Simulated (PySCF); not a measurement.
Several molecules and their computed UV-vis stick spectra, shuffled. Level of theory: PySCF 2.14.0, density-fitted response routines, TDDFT CAM-B3LYP/def2-SVPD, vertical, gas phase, core orbitals frozen in the response. Geometries: PBE0-D3(BJ)/def2-SVP; one conformer of each isolated species. Triplets are in the Tamm–Dancoff approximation. Relativistic effects are left out although some hold elements past zinc.

A. `OB(O)c1ccccc1`
B. `Cc1pccpc1C1CC1`
C. `[H][Ge]([H])([H])[Cl]`
D. `C[SiH](C)Cl`
E. `CCS(=O)(=O)OC`

Lowest singlet levels (six at most, fewer where fewer were computed) with oscillator strengths:

1. 7.96 eV (f 0.022); 7.97 eV (f 0.012); 8.23 eV (f 0.100); 8.35 eV (f 0.034); 8.75 eV (f 0.043); 8.83 eV (f 0.028); T1 7.50 eV
2. 6.85 eV (f 0.038 summed over 2 states); 7.96 eV (f 0.013 summed over 2 states); 8.67 eV (f 0.000); 8.71 eV (f 0.004 summed over 2 states); 8.88 eV (f 0.026); 8.94 eV (f 0.028 summed over 2 states); T1 6.37 eV
3. 4.19 eV (f 0.003); 4.28 eV (f 0.141); 4.59 eV (f 0.026); 4.68 eV (f 0.002); 5.16 eV (f 0.262); 5.29 eV (f 0.032); T1 2.45 eV
4. 5.27 eV (f 0.008); 5.87 eV (f 0.104); 6.81 eV (f 0.012); 6.85 eV (f 0.404 summed over 2 states); 6.89 eV (f 0.717); 6.98 eV (f 0.003); T1 3.94 eV
5. 8.40 eV (f 0.018); 8.48 eV (f 0.004); 8.64 eV (f 0.019); 8.77 eV (f 0.009); 8.82 eV (f 0.012); 8.89 eV (f 0.007); T1 8.01 eV

Problem. Match each spectrum to its molecule.

Solution. 1 = D, 2 = C, 3 = B, 4 = A, 5 = E.
- A: S1 at 5.27 eV, HOMO→LUMO (38%), HOMO-1→LUMO (27%), HOMO-1→LUMO+2 (19%); Löwdin shares by element: HOMO carbon 76% or more (atoms not listed hold the other 24%); LUMO carbon 48% or more, boron 11% (atoms not listed hold the other 41%); HOMO -8.59 and LUMO 0.13 eV.
- B: S1 at 4.19 eV, HOMO→LUMO+1 (50%), HOMO-1→LUMO (47%); Löwdin shares by element: HOMO phosphorus 49%, carbon 24% or more (atoms not listed hold the other 27%); LUMO phosphorus 55%, carbon 20% or more (atoms not listed hold the other 24%); HOMO -7.77 and LUMO -1.12 eV.
- C: S1 at 6.85 eV, HOMO-1/HOMO→LUMO (≥88%); Löwdin shares by element: HOMO (one of a set within 0.03 eV) chlorine 72%, germanium 14%, hydrogen 14% or more; LUMO germanium 41%, chlorine 26%, hydrogen 22% or more; HOMO -10.19 and LUMO 0.21 eV; point group C3v, 1 of its 10 listed states under f = 0.0005.
- D: S1 at 7.96 eV, HOMO-1→LUMO+1 (92%); Löwdin shares by element: HOMO chlorine 53%, carbon 27%, silicon 12%; LUMO carbon 28%, silicon 27%, hydrogen 8% or more (atoms not listed hold the other 37%); HOMO -9.93 and LUMO 1.12 eV.
- E: S1 at 8.40 eV, HOMO→LUMO (74%); Löwdin shares by element: HOMO oxygen 62%, carbon 14% or more (atoms not listed hold the other 24%); LUMO carbon 22% or more, sulfur 20%, hydrogen 11% or more (atoms not listed hold the other 47%); HOMO -10.48 and LUMO 0.83 eV.

A slash joins orbitals within 0.01 eV of each other, whose weights are summed (≥ marks a lower bound).

Timing: 5 timed runs behind this (TDDFT CAM-B3LYP/def2-SVPD; inputs of 5 to 20 atoms) took 6.5 s to 13 min of wall time each (median 3.6 min), on one thread of Arm Neoverse N1 or Intel Xeon Platinum 8375C (where recorded). Some hosts were shared, so the times are rough.
